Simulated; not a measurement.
Gas-phase electronic energies from the program, PBE0-D4/def2-TZVP geometries. CCSD(T)/CBS adds triple-zeta CCSD(T) − MP2 to the extrapolated MP2 energy (def2 sets, frozen cores). Functionals use def2-TZVPP. B3LYP here is the variant with VWN-RPA as its local correlation; programs differ in this. For Ge outer-core shells are correlated without core-valence functions, which leaves a few kJ/mol of doubt a bond. Scalar relativity is left out up to krypton. One conformer a species, not always the lowest.

Reaction (substitution at a C–O bond): `CC(C)[O][GeH2][F]` + `BNC(C)C` → `BN(C(C)C)C(C)C` + `[OH][GeH2][F]`

`CC(C)[O][GeH2][F]`:

Cartesian coordinates in Å:
```
C 0.357 -0.561 -1.399
C 0.377 0.301 -0.153
C 0.567 1.769 -0.467
O -0.857 0.173 0.553
Ge -1.077 -1.085 1.755
F -1.177 -2.621 0.937
H 1.296 -0.464 -1.948
H -0.462 -0.250 -2.053
H 0.211 -1.613 -1.146
H 1.204 -0.029 0.495
H -0.255 2.125 -1.093
H 1.505 1.929 -1.003
H 0.583 2.362 0.449
H -2.431 -0.838 2.416
H 0.161 -1.197 2.657
```

`BNC(C)C`:

Z-matrix (Å, degrees):
```
C
N 1 1.452
C 1 1.521 2 110.8
C 1 1.521 2 110.8 3 -124.3
H 1 1.094 2 105.9 3 117.9
B 2 1.382 1 127.4 3 -117.1
H 2 1.011 1 113.2 3 62.8
H 3 1.091 1 110.8 2 57.6
H 3 1.092 1 110.9 2 178.3
H 3 1.095 1 110.7 2 -62.3
H 4 1.092 1 110.9 2 -178.2
H 4 1.095 1 110.7 2 62.3
H 4 1.091 1 110.8 2 -57.6
H 6 1.199 2 118.9 1 -0.0
H 6 1.197 2 118.9 1 179.9
```

`BN(C(C)C)C(C)C`:

Z-matrix (Å, degrees):
```
C
C 1 1.522
N 1 1.464 2 112.2
C 1 1.523 2 111.7 3 -126.9
H 1 1.093 2 107.7 3 115.0
H 2 1.093 1 112.0 3 65.4
H 2 1.092 1 110.7 3 -55.5
H 2 1.092 1 110.1 3 -175.2
C 3 1.471 1 116.2 2 -63.2
B 3 1.385 1 121.4 2 116.8
H 4 1.092 1 110.1 2 -57.8
H 4 1.093 1 112.0 2 61.5
H 4 1.092 1 110.7 2 -177.5
C 9 1.521 3 111.5 1 116.9
C 9 1.521 3 111.5 1 -117.5
H 9 1.094 3 106.9 1 -0.3
H 10 1.198 3 119.0 1 0.0
H 10 1.198 3 120.1 1 -180.0
H 14 1.092 9 110.5 3 63.7
H 14 1.092 9 110.9 3 -56.3
H 14 1.093 9 110.5 3 -176.5
H 15 1.093 9 110.5 3 176.4
H 15 1.092 9 110.5 3 -63.8
H 15 1.092 9 110.9 3 56.2
```

`[OH][GeH2][F]`:

```xyz
6

O     0.288   -0.421    1.279
Ge   -0.297    0.042   -0.316
F     0.300    1.639   -0.653
H     1.240   -0.538    1.320
H     0.285   -0.845   -1.424
H    -1.817    0.124   -0.207
```

(1) Is it downhill or uphill in electronic energy at CCSD(T)/CBS, and by how much? (An estimate is asked.)

(2) What do these levels give: PBE-D4, revPBE-D4, B3LYP-D4, r2SCANh, BHLYP, CAM-B3LYP, CCSD/def2-SVP, CCSD(T)/def2-SVP, CCSD/def2-TZVPP, MP2/def2-QZVPP, MP2/CBS(def2), CCSD/CBS(def2)? (Best estimate.)

Largest T1 diagnostic among the species: 0.012.

Answers

(1) Computed: Downhill: ΔE = -0.07 eV.

(2) The program gave: PBE-D4 -0.02, revPBE-D4 -0.09, B3LYP-D4 0.02, r2SCANh 0.03, BHLYP 0.14, CAM-B3LYP 0.12, CCSD/def2-SVP 0.04, CCSD(T)/def2-SVP 0.01, CCSD/def2-TZVPP -0.04, MP2/def2-QZVPP -0.14, MP2/CBS(def2) -0.13, CCSD/CBS(def2) -0.03 eV.

Leaving LDA and LC-ωPBE aside and taking each functional with its dispersion term where it has one, the values, not all of them listed here, spread over 0.14 eV, from revPBE-D4 to B2PLYP. LDA lies −0.15 eV from PBE without D4. The D4 term adds −0.14 eV with B3LYP and −0.08 eV with PBE0; it sums over pairs of atoms, weighted by their polarisabilities, and B3LYP, whose exchange is more repulsive, gets the larger term.

Wall-clock times of runs on species here (6 to 24 atoms): revPBE-D4/def2-TZVPP single point (4 runs), 0.95 to 8.5 s each on 2 to 4 threads, plus one NVIDIA H100 GPU for one of the runs; PBE-D4/def2-TZVPP single point (4 runs), 1.2 to 10 s each on 2 to 4 threads, plus one NVIDIA H100 GPU for one of the runs; CCSD(T)/def2-QZVPP single point, 3.1 s on one NVIDIA H100 GPU, with 2 threads; CCSD(T)/def2-SVP single point (4 runs), 1.8 to 7.5 s each on 2 to 4 threads, plus one NVIDIA H100 GPU for 2 of the runs; PBE0-D4/def2-TZVP relaxation (4 runs), 10 to 59 s each on 2 to 4 threads, plus one NVIDIA H100 GPU for 2 of the runs; PBE0-D4/def2-TZVP vibrational analysis (3 runs), 44 s to 2.9 min each on 2 to 4 threads, plus one NVIDIA H100 GPU for one of the runs. They ran on AMD EPYC 7R13 or Arm Neoverse V2 (where recorded). Some hosts and some GPUs were shared, and the program was a development build.
